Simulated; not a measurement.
Isoelectronic series with 10 electrons, all held in the configuration [Ne], which need not be the ground one along the series. Method: non-relativistic Kohn-Sham, LDA (Slater exchange, Perdew-Wang correlation), spin-polarised, spherical densities, point nucleus; computed with a radial shooting solver on a logarithmic mesh with Libxc functionals. Total energies (hartree) and screening constants sigma, defined by e = -(Z - sigma)^2 / (2 n^2) hartree:

ion,E (hartree),2p,2s,1s
Tl71+,-12417.5539,6.959,6.199,2.682
Pb72+,-12734.6465,6.958,6.198,2.682
Bi73+,-13055.7391,6.958,6.198,2.683
Po74+,-13380.8316,6.957,6.197,2.683
At75+,-13709.9241,6.956,6.197,2.684
Rn76+,-14043.0166,6.956,6.196,2.684
Fr77+,-14380.1090,6.955,6.196,2.685
Ra78+,-14721.2015,6.955,6.195,2.685
Ac79+,-15066.2939,6.954,6.195,2.686
Th80+,-15415.3863,6.954,6.194,2.686
Pa81+,-15768.4787,6.953,6.194,2.687
U82+,-16125.5710,6.952,6.194,2.687
Np83+,-16486.6633,6.952,6.193,2.688
Pu84+,-16851.7556,6.951,6.193,2.688
Am85+,-17220.8479,6.951,6.192,2.688
Cm86+,-17593.9402,6.951,6.192,2.689
Bk87+,-17971.0324,6.950,6.192,2.689
Cf88+,-18352.1246,6.950,6.191,2.690
Es89+,-18737.2168,6.949,6.191,2.690
Fm90+,-19126.3090,6.949,6.190,2.690

Run times: 20 timed runs behind this took 0.05 s of wall time each, on one thread (processor not recorded).
